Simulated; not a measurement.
Reactions of C2H6AlI, SMILES `[AlH2][CH2]CI`.

Calculated with an electronic-structure code (gas phase, PBE0-D4/def2-TZVP geometries, no zero-point term in ΔE). CCSD(T)/CBS is the MP2 limit (def2-TZVPP, def2-QZVPP) plus CCSD(T) − MP2 in def2-TZVPP, frozen cores. This one scheme is used for every species. def2 core potentials past Kr. For Br, I, Te outer-core shells are correlated without core-valence functions, which leaves a few kJ/mol of doubt a bond. Scalar relativity is left out up to krypton. One conformer a species, not always the lowest.

**Question.** Order these by ΔE at CCSD(T)/CBS, lowest first. (An estimate is asked.)
A. `[AlH2][CH2]CI` + `O=CN[SiH3]` → `O=C[N]([AlH2])[SiH3]` + `CCI`
B. `[AlH2][CH2]CI` + `CNC` → `CN(C)[CH2][AlH2]` + `CI`
C. `[AlH2][CH2]CI` + HBr → `[AlH2][CH2]CBr` + HI
D. `[AlH2][CH2]CI` + `N[SiH2]F` → `F[SiH2][NH][AlH2]` + `CCI`
E. `[AlH2][CH2]CI` + `C=CSC` → `C=[C]([AlH2])SC` + `CCI`
F. `[AlH2][CH2]CI` + BH₃ → `B[CH2][AlH2]` + `CI`
G. `[AlH2][CH2]CI` + H₂Te → `[AlH2][CH2]C[TeH]` + HI

**Answer.** D (-1.20 eV), A (-1.08 eV), F (-0.96 eV), E (-0.25 eV), G (-0.01 eV), C (+0.13 eV), B (+0.31 eV).

Largest T1 diagnostic: 0.015, for `O=C[N]([AlH2])[SiH3]`.

Wall-clock times of runs on species here (2 to 15 atoms): PBE0-D4/def2-TZVPP single point (18 runs), 0.25 to 3.9 s each; PBE0-D4/def2-TZVP vibrational analysis (15 runs), 1.5 s to 5.3 min each. They ran on 2 to 4 threads of various AMD EPYC, Arm Neoverse and Intel Xeon processors (where recorded). Some hosts were shared with other jobs. The program was a development build.
